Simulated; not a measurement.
Consider the formal exchange of groups at the Si–B bond: `BB(C)[SiH2]F` + `BC[SiH3]` → `BC([SiH3])[SiH2]F` + `BBC`.

Program: an electronic-structure code. Geometries: PBE0-D4/def2-TZVP. ΔE: electronic, gas phase. CCSD(T)/CBS adds triple-zeta CCSD(T) − MP2 to the extrapolated MP2 energy (def2 sets, frozen cores). DFT in def2-TZVPP. Each species was taken in one conformer, which may not be the lowest.

`BB(C)[SiH2]F`:

```xyz
12

B     0.686   -1.445   -0.958
B    -0.133   -0.338   -0.111
C    -1.634   -0.221    0.316
Si    1.019    1.234    0.446
F     2.524    1.198   -0.120
H     0.809   -1.376   -2.150
H     1.317   -2.311   -0.414
H    -2.123   -1.181    0.490
H    -1.844    0.451    1.152
H    -2.132    0.217   -0.564
H     0.406    2.510   -0.020
H     1.106    1.263    1.934
```

`BC[SiH3]`:

```xyz
10

B     0.944   -0.338   -1.154
C     0.765    0.046    0.318
Si   -1.102    0.206    0.606
H     0.922   -1.487   -1.492
H     1.036    0.507   -1.998
H     1.168    1.026    0.593
H     1.083   -0.715    1.037
H    -1.787   -1.090    0.364
H    -1.335    0.614    2.016
H    -1.694    1.232   -0.291
```

`BC([SiH3])[SiH2]F`:

Cartesian coordinates in Å:
```
B 0.378 1.451 0.825
C -0.359 0.509 -0.138
Si -1.024 -0.982 0.817
Si 0.844 -0.236 -1.346
F 1.784 0.900 -1.975
H 0.006 2.572 1.014
H 1.351 1.060 1.407
H -1.198 0.969 -0.670
H -0.084 -1.372 1.897
H -1.192 -2.139 -0.108
H -2.347 -0.649 1.401
H 0.120 -0.875 -2.470
H 1.722 -1.209 -0.652
```

`BBC`:

Z-matrix (Å, degrees):
```
C
B 1 1.564
H 1 1.091 2 116.3
H 1 1.100 2 106.4 3 120.0
H 1 1.095 2 111.4 3 -126.3
B 2 1.639 1 128.0 3 -9.5
H 2 1.210 1 116.2 3 172.3
H 6 1.201 2 122.0 1 93.1
H 6 1.201 2 122.4 1 -89.2
```

Is it downhill or uphill in electronic energy at CCSD(T)/CBS, and by how much? (Estimate.)

The program gave: Downhill: ΔE = -8.0 kcal/mol.

What do these levels give: ωB97X-V, ωB97M-V, B2PLYP, PBE, MP2/def2-TZVPP, SCS-MP2/def2-TZVPP, CCSD/def2-TZVPP, HF/def2-QZVPP, SCS-MP2/def2-QZVPP, HF/CBS(def2), MP2/CBS(def2), CCSD/CBS(def2)? (An estimate is asked.)

The program gave: ωB97X-V -7.2, ωB97M-V -8.1, B2PLYP -6.6, PBE -3.1, MP2/def2-TZVPP -9.3, SCS-MP2/def2-TZVPP -9.1, CCSD/def2-TZVPP -7.8, HF/def2-QZVPP -8.7, SCS-MP2/def2-QZVPP -9.3, HF/CBS(def2) -8.7, MP2/CBS(def2) -9.7, CCSD/CBS(def2) -8.1 kcal/mol.

Largest T1 diagnostic among the species: 0.013.

The D4 term adds −1.0 kcal/mol with B3LYP and −0.5 kcal/mol with PBE0; it sums over pairs of atoms, weighted by their polarisabilities, and B3LYP, whose exchange is more repulsive, gets the larger term. From PBE to PBE0 (25 % exact exchange), in def2-TZVPP and without D4, ΔE moves by −1.9 kcal/mol.

B3LYP here is the variant with VWN-RPA as its local correlation; programs differ in this.

Wall times of runs on species here (9 to 13 atoms): PBE0-D4/def2-TZVPP single point (4 runs), 1.8 to 4.1 s each; wB97X-V/def2-TZVPP single point (4 runs), 5.5 to 11 s each; wB97M-V/def2-TZVPP single point (4 runs), 7 to 16 s each; MP2/def2-QZVPP single point (4 runs), 12 to 43 s each; CCSD(T)/def2-TZVPP single point (4 runs), 21 s to 4.4 min each; PBE0-D4/def2-TZVP vibrational analysis (3 runs), 63 s to 2.9 min each. They ran on 2 to 4 threads of Arm Neoverse V1 (where recorded). Some hosts were shared with other jobs. The program was a development build.
